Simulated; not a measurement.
Values are calculated unless marked as measured or tabulated.
The fluorine ion F2+, configuration [He] 2s2 2p3. Level of theory: non-relativistic Kohn-Sham, exchange-only r2SCAN, spin-polarised, spherical densities, point nucleus; open shells are filled with parallel spins first; meta-GGA in the generalised Kohn-Sham scheme (a radial shooting solver on a logarithmic mesh with Libxc functionals).

Local quantities along the radius. ELF = 1/(1 + alpha^2) is the electron localisation function; alpha = (tau - tau_W)/tau_unif compares the Pauli kinetic energy density with that of the uniform gas (summed over spins); 4 pi r^2 rho is in e/bohr; r v_xc is r times the local exchange-correlation potential of spin up (hartree bohr, multiplicative part alone); -r V(r) is the screened charge that the Kohn-Sham potential of spin up presents (atomic units).

r (bohr)    ELF     alpha  4 pi r^2 rho    r v_xc  -r V(r)
0.006176  1.000  0.003496        0.1945  -0.08559    8.932
0.006853  1.000  0.003553        0.2365  -0.09119    8.921
0.007543  1.000  0.003613        0.2831  -0.09687    8.910
0.00837   1.000  0.003687        0.3434   -0.1036    8.896
0.009287  1.000  0.003770        0.4158   -0.1110    8.881
0.01031   1.000  0.003865        0.5027   -0.1191    8.864
0.01143   1.000  0.003973        0.6065   -0.1280    8.845
0.01259   1.000  0.004086        0.7198   -0.1369    8.826
0.01397   1.000  0.004226        0.8645   -0.1474    8.803
0.0155    1.000  0.004388         1.036   -0.1589    8.777
0.0172    1.000  0.004575         1.237   -0.1714    8.748
0.01908   1.000  0.004792         1.472   -0.1849    8.716
0.02117   1.000  0.005046         1.745   -0.1995    8.681
0.0233    1.000  0.005320         2.035   -0.2141    8.645
0.02586   1.000  0.005668         2.394   -0.2310    8.601
0.02869   1.000  0.006083         2.801   -0.2492    8.553
0.03184   1.000  0.006580         3.260   -0.2685    8.500
0.03533   1.000  0.007181         3.771   -0.2892    8.442
0.03889   1.000  0.007854         4.287   -0.3093    8.382
0.04315   1.000  0.008746         4.891   -0.3321    8.312
0.04788   1.000  0.009859         5.534   -0.3561    8.235
0.05312   1.000   0.01127         6.205   -0.3809    8.150
0.05895   1.000   0.01307         6.887   -0.4066    8.059
0.06489   1.000   0.01521         7.509   -0.4307    7.967
0.072     1.000   0.01826         8.149   -0.4572    7.861
0.07989   1.000   0.02237         8.725   -0.4839    7.747
0.08864   0.999   0.02803         9.204   -0.5105    7.625
0.09836   0.999   0.03599         9.552   -0.5369    7.496
0.1083    0.998   0.04644         9.730   -0.5613    7.371
0.1201    0.996   0.06294         9.742   -0.5884    7.231
0.1333    0.992   0.08793         9.550   -0.6169    7.087
0.1479    0.984    0.1268         9.154   -0.6473    6.941
0.1641    0.966    0.1886         8.568   -0.6746    6.788
0.1821    0.923    0.2886         7.828   -0.6757    6.605
0.2005    0.840    0.4360         7.056   -0.6112    6.367
0.2224    0.678    0.6889         6.187   -0.4657    6.030
0.2468    0.465     1.072         5.362   -0.4200    5.787
0.2739    0.288     1.573         4.659   -0.5083    5.671
0.3039    0.189     2.070         4.143   -0.5427    5.493
0.3345    0.157     2.319         3.871   -0.5937    5.341
0.3712    0.170     2.206         3.808   -0.6221    5.140
0.4118    0.242     1.772         3.964   -0.6551    4.934
0.457     0.384     1.266         4.287   -0.7979    4.832
0.5071    0.567    0.8735         4.691   -0.8788    4.662
0.5582    0.710    0.6388         5.052   -0.9208    4.473
0.6193    0.805    0.4924         5.344   -0.9447    4.251
0.6872    0.856    0.4102         5.460   -0.9635    4.034
0.7625    0.882    0.3654         5.354   -0.9886    3.840
0.8461    0.894    0.3452         5.016    -1.006    3.661
0.9314    0.895    0.3429         4.522    -1.004    3.502
1.033     0.887    0.3564         3.843   -0.9885    3.344
1.147     0.869    0.3878         3.088   -0.9585    3.200
1.272     0.836    0.4422         2.338   -0.9118    3.068
1.412     0.781    0.5290         1.659   -0.8368    2.933
1.567     0.693    0.6658         1.098   -0.6964    2.751
1.724     0.573    0.8640        0.7010   -0.4459    2.477
1.913     0.405     1.213        0.3985   -0.1028    2.118
2.123     0.233     1.812        0.2072   -0.2311    2.238
2.356     0.107     2.893       0.09780   0.01903    1.984
2.614     0.039     4.951       0.04156  -0.08198    2.083
2.877     0.013     8.674       0.01704  -0.09995    2.100
3.193     0.003     17.18      0.005756  -0.08513    2.085
3.543     0.001     37.05      0.001697  -0.05982    2.060

On this mesh the ELF has minima near r = 0.33 bohr, which separate the shells, and maxima near 0.93 (0.89).

Self-consistent cycle (total energy in hartree, residual of the potential): 1: -97.305333, 2e+00; 2: -97.485274, 1e+00; 3: -97.601360, 1e-01; 4: -97.601620, 3e-02; 5: -97.601681, 3e-03; 6: -97.601682, 7e-04; 7: -97.601682, 2e-04; 8: -97.601682, 6e-06; 9: -97.601682, 4e-07.

Run time: the run behind this took 0.09 s of wall time on one thread of Arm Neoverse N1. The host was shared, so the time is rough.
